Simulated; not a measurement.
Reactions of CH₇FOSSi₂, SMILES `CO[SiH2]S[SiH2]F`.

Gas-phase electronic energies from the program, PBE0-D4/def2-TZVP geometries. CCSD(T)/CBS adds triple-zeta CCSD(T) − MP2 to the extrapolated MP2 energy (def2 sets, frozen cores). This one scheme is used for every species. DFT in def2-TZVPP. Triplets are unrestricted, without spin–orbit coupling. For Ge outer-core shells are correlated without core-valence functions, which leaves a few kJ/mol of doubt a bond. Scalar relativity is left out up to krypton. One conformer a species, not always the lowest.

| reaction | ωB97M-V (kcal/mol) | CCSD(T)/CBS(def2) (kcal/mol) |
| --- | --- | --- |
| `CO[SiH2]S[SiH2]F` + H₂O → `O[SiH2]S[SiH2]F` + CH₃OH | 0.6 | 1.5 |
| `CO[SiH2]S[SiH2]F` + NH₃ → `N[SiH2]S[SiH2]F` + CH₃OH | 11.4 | 11.5 |
| `CO[SiH2]S[SiH2]F` + `C=N` → `C=N[SiH2]F` + `CO[SiH2]S` | 6.7 | 7.0 |
| `CO[SiH2]S[SiH2]F` + HCl → `F[SiH2]S[SiH2]Cl` + CH₃OH | 1.8 | 1.8 |
| `CO[SiH2]S[SiH2]F` + `COC(N)F` → `NC(F)O[SiH2]F` + `CO[SiH2]SC` | -14.6 | -15.2 |
| `CO[SiH2]S[SiH2]F` → `[CH2]` (triplet) + `O[SiH2]S[SiH2]F` | 92.1 | 91.0 |
| `CO[SiH2]S[SiH2]F` + CH₃OH → `CO[SiH2]S[SiH2]OC` + H–F | 11.7 | 10.7 |
| `CO[SiH2]S[SiH2]F` + `COCC[SiH3]` → `CO[SiH2]S[SiH2]OC` + `FCC[SiH3]` | 14.0 | 15.1 |
| `CO[SiH2]S[SiH2]F` + CH₃OH → `CO[SiH2]F` + `CO[SiH2]S` | -7.9 | -7.9 |
| `CO[SiH2]S[SiH2]F` + `[OH][GeH3]` → `F[SiH2][O][GeH3]` + `CO[SiH2]S` | -11.7 | -12.1 |

Largest T1 diagnostic: 0.013, for `C=N[SiH2]F`.

Wall times of runs on species here (2 to 17 atoms): PBE0-D4/def2-TZVPP single point (22 runs), 0.15 to 12 s each on 2 to 4 threads, plus one NVIDIA H100 GPU for 3 of the runs; PBE0-D4/def2-TZVP vibrational analysis (17 runs), 0.8 s to 3.7 min each on 2 to 4 threads, plus one NVIDIA H100 GPU for 3 of the runs. They ran on various AMD EPYC, Arm Neoverse and Intel Xeon processors (where recorded). Some hosts and some GPUs were shared with other jobs. The program was a development build.
